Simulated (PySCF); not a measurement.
Method: TPSSh-D3(BJ)/def2-TZVP // PBE-D3(BJ)/def2-SVP (PySCF). Isolated molecules, 0 K electronic values unless said otherwise. One relaxed conformer stands for a flexible species; it need not be the lowest. 

Reference species: [Mn(formamidinato)2] (excited quartet) (neutral, multiplicity 4).

- highest occupied spin orbital = -3.32 eV
- mean distance from the central atom to its bonded neighbours = 2.130 Å
- coordination number = 6

Changed species: [Co(formamidinato)2] (quartet; the order of the spin states depends on the level) (M = Co, multiplicity 4; the reference has M = Mn, multiplicity 4).

Q: Predict the effect on the highest occupied spin orbital, mean distance from the central atom to its bonded neighbours and coordination number.

A: the highest occupied spin orbital decreases by 2.12 eV, to -5.44 eV; the mean distance from the central atom to its bonded neighbours rises by 0.037 Å, to 2.167 Å; the coordination number stays essentially unchanged.
